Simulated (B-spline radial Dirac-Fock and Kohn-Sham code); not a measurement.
X-ray emission lines of Cf³⁴⁺

System: Cf³⁴⁺ in the configuration [Kr] 4d10 4f14 5s2 5p2.

The computed values come from a radial atomic solver: relaxed Dirac-Fock hole states (ΔSCF) with Breit and QED corrections and a finite nucleus. A line energy is the difference of two single-hole energies; the list is a selection of electric-dipole transitions between resolved j subshells. Correlation and solid-state effects are left out.

```tsv
line	energy (keV)	wavelength (Å)
K-N3	133.730	0.092712
K-N2	133.389	0.092949
K-M3	129.854	0.095480
K-M2	128.620	0.096396
K-L3	115.044	0.10777
K-L2	109.839	0.11288
L2-O1	24.870	0.49852
L1-N3	24.801	0.49992
L1-N2	24.459	0.50690
L2-N4	24.192	0.51251
L2-N1	23.359	0.53078
L1-M3	20.924	0.59254
```
